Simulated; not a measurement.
Reactions of CH4BrFOSi, SMILES `O[SiH2]C(F)Br`.

Program: an electronic-structure code. Geometries: PBE0-D4/def2-TZVP. ΔE: electronic, gas phase. CBS: MP2 limit from def2 TZ/QZ plus the TZ coupled-cluster correction, frozen cores. This one scheme is used for every species. Double bonds are as drawn, so ΔE can hold a change between cis and trans. Functionals use def2-TZVPP. def2 core potentials past Kr. For Br, I outer-core shells are correlated without core-valence functions, which leaves a few kJ/mol of doubt a bond. Scalar relativity is left out up to krypton. Each species was taken in one conformer, which may not be the lowest. Close contacts that the SMILES don't draw, and that count in the energies: Br···B 2.32 Å in `BCBr`; Br···B 2.28 Å in `BC(F)Br`.

| reaction | CCSD(T)/CBS(def2) (kJ/mol) |
| --- | --- |
| `O[SiH2]C(F)Br` + `N[SiH2][SiH3]` → `O[SiH2]N[SiH2][SiH3]` + `FCBr` | ? |
| `O[SiH2]C(F)Br` + `[CH3][AlH][OH]` → `[CH3][AlH][O][SiH2]O` + `FCBr` | -146 |
| `O[SiH2]C(F)Br` + `F[SiH](Cl)I` → `O[SiH2][SiH](F)Cl` + `FC(Br)I` | ? |
| `O[SiH2]C(F)Br` + `CN(C)[SiH2]O` → `CN([SiH2]O)[SiH2]O` + `CC(F)Br` | -135 |
| `O[SiH2]C(F)Br` + `C[SiH](O)F` → `C[SiH](F)O[SiH2]O` + `FCBr` | -145 |
| `O[SiH2]C(F)Br` + `C[SiH2]/C=C/[SiH3]` → `O[SiH2]/C=C/[SiH3]` + `C[SiH2]C(F)Br` | -6 |
| `O[SiH2]C(F)Br` + H–F → `O[SiH2]F` + `FCBr` | -165 |
| `O[SiH2]C(F)Br` + `C=C[SiH2]I` → `C=C[SiH2][SiH2]O` + `FC(Br)I` | 149 |
| `O[SiH2]C(F)Br` + H₂O → `O[SiH2]O` + `FCBr` | ? |
| `O[SiH2]C(F)Br` + `BCBr` → `O[SiH2]CBr` + `BC(F)Br` | -18 |

Fill in the missing values. (Estimate.)

The calculation gave: `O[SiH2]C(F)Br` + `N[SiH2][SiH3]` → `O[SiH2]N[SiH2][SiH3]` + `FCBr`: -92.5 kJ/mol; `O[SiH2]C(F)Br` + `F[SiH](Cl)I` → `O[SiH2][SiH](F)Cl` + `FC(Br)I`: +146.2 kJ/mol; `O[SiH2]C(F)Br` + H₂O → `O[SiH2]O` + `FCBr`: -121.6 kJ/mol.

Largest T1 diagnostic: 0.012, for `C=C[SiH2][SiH2]O`.

Wall-clock times of runs on species here (2 to 15 atoms): PBE0-D4/def2-TZVPP single point (26 runs), 0.15 to 8 s each on 2 to 4 threads, plus one NVIDIA H100 GPU for 3 of the runs; PBE0-D4/def2-TZVP vibrational analysis (18 runs), 0.8 s to 4 min each on 2 to 4 threads. They ran on various AMD EPYC, Arm Neoverse and Intel Xeon processors (where recorded). Some hosts and some GPUs were shared, and the program was a development build.
